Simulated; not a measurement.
CH4BFGe can be A, `F[B]1[CH2][GeH2]1`, or B, `[F][GeH]1[BH][CH2]1`.

Program: an electronic-structure code. Geometries: PBE0-D4/def2-TZVP. ΔE: electronic, gas phase. CCSD(T)/CBS is the MP2 limit (def2-TZVPP, def2-QZVPP) plus CCSD(T) − MP2 in def2-TZVPP, frozen cores. DFT in def2-TZVPP. B3LYP here is the variant with VWN-RPA as its local correlation; programs differ in this. For Ge outer-core shells are correlated without core-valence functions, which leaves a few kJ/mol of doubt a bond. Scalar relativity is left out up to krypton.

**Question.** Which is lower in electronic energy at CCSD(T)/CBS, and by how much? (Estimate.)

**Answer.** Computed: A, by 47.0 kJ/mol.

**Question.** Give E(B) − E(A) in kJ/mol with CCSD(T)/def2-TZVPP, PBE-D4, ωB97M-V, BLYP-D4, MP2/def2-TZVPP, PBE0-D4, B3LYP-D4. (An estimate is asked.)

**Answer.** Computed: CCSD(T)/def2-TZVPP 48.5, PBE-D4 43.7, ωB97M-V 48.0, BLYP-D4 33.1, MP2/def2-TZVPP 46.7, PBE0-D4 52.3, B3LYP-D4 41.6. None reverses the order clearly.

**Question.** Does the order hold for the free energy at 298.15 K (harmonic terms from PBE0-D4)? (Estimate.)

**Answer.** The program gave: Yes: G(B) − G(A) = +47.5 kJ/mol.

Largest T1 diagnostic: 0.013.

Leaving LDA and LC-ωPBE aside and taking each functional with its dispersion term where it has one, the values, not all of them listed here, spread over 22.3 kJ/mol, from BLYP-D4 to r2SCAN0-D4. LDA lies +16.6 kJ/mol from PBE without D4. In def2-TZVPP, CCSD(T) changes the Hartree–Fock value by −6.7 kJ/mol (the triples alone add −3.5 kJ/mol) and MP2 changes it by −8.5 kJ/mol.

Wall times of runs on species here (8 atoms): BLYP-D4/def2-TZVPP single point (2 runs), 2.5 to 2.8 s each; B3LYP-D4/def2-TZVPP single point (2 runs), 4.3 to 6 s each; wB97M-V/def2-TZVPP single point (2 runs), 12 to 17 s each; PBE0-D4/def2-TZVP vibrational analysis (2 runs), 1.7 to 2.3 min each. They ran on 2 threads of Arm Neoverse V2. The hosts were shared, so the times are rough. The program was a development build.
